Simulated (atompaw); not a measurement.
# Which change was made? (Am, PAW (atompaw))

```
Element                 : Am
Generator               : atompaw 4.2.0.5
Type                    : PAW
Functional              : LDA (PW92)
Relativity              : scalar-relativistic
Frozen core             : [Xe] 4f14 5d10
Valence charge          : 17
Reference configuration : 5f7 6s2 6p6 6d0 7s0.5 7p0 (charge +1.5)
Partial waves           : 6s (bound); 7s (bound); 6p (bound); 7p (bound, empty); 6d (bound, empty); 6d channel at 0.45 Ry; 5f (bound); 5f channel at 0.95 Ry
Local potential         : troulliermartins scheme with l = 4 at -0.5 Ry, radius 2.70 bohr
Core correction         : smooth core density matched at 1.65 bohr
Augmentation charge     : sinc compensation charge, radius 3.00 bohr; PAW radius 3.00 bohr; waves and projectors: bloechl
```

Cutoffs, loose and tight: the cutoffs (Ry, on a coarse ladder) from which the occupation-weighted sum of valence levels, in a spherical-Bessel basis at the reference potential, stays within 10 and 1 mRy of its value at 400 Ry. They see the waves, projectors and local potential, not the compensation charge or the core.

The base gives: outcome: generated; cutoff, loose: 35 Ry; cutoff, tight: 40 Ry; bound ghosts: none.

Task: After one change the result is: outcome: generated; cutoff, loose: 30 Ry; cutoff, tight: 40 Ry; bound ghosts: none. Which change was it?
A. local potential troulliermartins scheme with l = 4 at -0.5 Ry, radius 1.98 bohr
B. all radii scaled by about 0.81 (s 1.98, p 2.14, d 2.44, f 1.50 bohr); local potential troulliermartins scheme with l = 4 at -0.5 Ry, radius 2.18 bohr; augmentation sinc compensation charge, radius 2.44 bohr; PAW radius 2.44 bohr; waves and projectors: bloechl; core correction smooth core density matched at 1.34 bohr
C. reference 5f7 6s2 6p6 6d0 7s1.75 7p0

Result: C. The others give: all radii scaled by about 0.81 (s 1.98, p 2.14, d 2.44, f 1.50 bohr); local potential troulliermartins scheme with l = 4 at -0.5 Ry, radius 2.18 bohr; augmentation sinc compensation charge, radius 2.44 bohr; PAW radius 2.44 bohr; waves and projectors: bloechl; core correction smooth core density matched at 1.34 bohr → outcome: generated; cutoff, loose: 50 Ry; cutoff, tight: 60 Ry; bound ghosts: none | local potential troulliermartins scheme with l = 4 at -0.5 Ry, radius 1.98 bohr → outcome: generated, no UPF (negative core plus compensation charge); cutoff, loose: 80 Ry; cutoff, tight: 100 Ry; bound ghosts: s.

Time and hardware: 4 timed runs behind this took 9.3 to 10 s of wall time each, on one thread (processor not recorded).
